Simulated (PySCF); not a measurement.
# Unknown compound

An unknown has the formula C4H9FSi. Its calculated NMR data are:

$^{1}$H NMR (400 MHz, computed): δ 4.72 (m, 1H), 4.43 (m, 1H), 3.85 (t, 3H), 2.13 (m, 2H), 1.07 (m, 2H).

$^{13}$C{$^{1}$H} NMR (computed): δ 181.2, 93.9, 34.6, 11.7.

Theoretical values (PySCF): GFN2-xTB structure, shieldings: GIAO PBE0/pcSseg-1. Relativity neglected, a single conformation, equivalent nuclei averaged, gas phase.

Scale: TMS for $^{1}$H (31.72 ppm), $^{13}$C (186.93 ppm) (reference shieldings calculated alike).

Which of these isomers gave the spectra?
A. C[Si@H]1C[C@H](F)C1
B. C=C(F)CC[SiH3]
C. C[C@@H]1C[SiH2][C@@H]1F

## Answers

B. 

The formula gives 1 degree of unsaturation (no ring in the answer). 4 carbon signals for 4 carbons: no two carbons are equivalent. Carbon types of the structure: 1 × C, 3 × CH2, leaving 3 H on heteroatoms. δC 181.2: fully substituted alkene carbon. δC 93.9: terminal =CH2 carbon. δC 11.7: sp3 CH2 bonded to Si; an electropositive neighbour leaves it electron-rich and shielded. δH 4.72, 4.43: hydrogen on a terminal =CH2 carbon; a vinylic proton, deshielded by the sp2 carbon and the C=C anisotropy. δH 2.13: hydrogen on an allylic sp3 CH2; allylic position.

The others: C[Si@H]1C[C@H](F)C1 would give 3 carbon signals, not 4; C[C@@H]1C[SiH2][C@@H]1F would give 7 signals for carbon-bound and other non-exchanging H, not 5.

Splittings by $^{19}$F in the carbon and heteronuclear signals aren't shown, as no couplings were computed. Shifts are as computed. Against solution values, carbons near 30 ppm lie about +3 ppm off and those near 130 ppm about +5 ppm. Of 1211 compounds with measured shifts, 218 miss one by over three times the rms of a fit or turn the order of signals round; such compounds aren't used in these exercises. Multiplicities follow the n + 1 count of equivalent neighbours, as no J values were calculated; m marks all less simple cases, F and P coupling included.

Cost: 3 timed runs behind this (PBE0/pcSseg-1 NMR shielding; inputs of 15 atoms) needed 10 to 32 s of wall time each, on one thread of Arm Neoverse N1 or Arm Neoverse V1 (where recorded). Some hosts were shared with other jobs, which can slow a run.
